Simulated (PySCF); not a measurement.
How methods differ on the ionisation energy of Sg⁶²⁺

Sg⁶²⁺ [Kr] 4d8 (3F) → Sg⁶³⁺ [Kr] 4d7 (4F), as a difference of total energies. All numbers are calculated (PySCF 2.14, scalar relativity by spin-free X2C-1e, in an even-tempered Gaussian basis (18 s from 10 bohr⁻², ratio 2.5; 14 p from 13 bohr⁻², ratio 2.5; 8 d from 13 bohr⁻², ratio 2.5; 4 f from 60 bohr⁻², ratio 2.7; 3 g from 90 bohr⁻², ratio 2.7)). The calculations carry no spin-orbit coupling.

```tsv
method	ionisation energy (eV)
UHF	4313.8
M06-L	4317.6
r2SCAN0	4316.3
```

Spin-orbit coupling is strong in these open shells (close to jj coupling). The scalar numbers leave it out and a first-order estimate fails, so it can dominate the gap to the real levels.

Breit and QED terms and the two-electron picture change are absent.

For comparison: 4267 ± 15 eV (theoretical estimate listed by NIST; NIST Atomic Spectra Database, ionization energies).
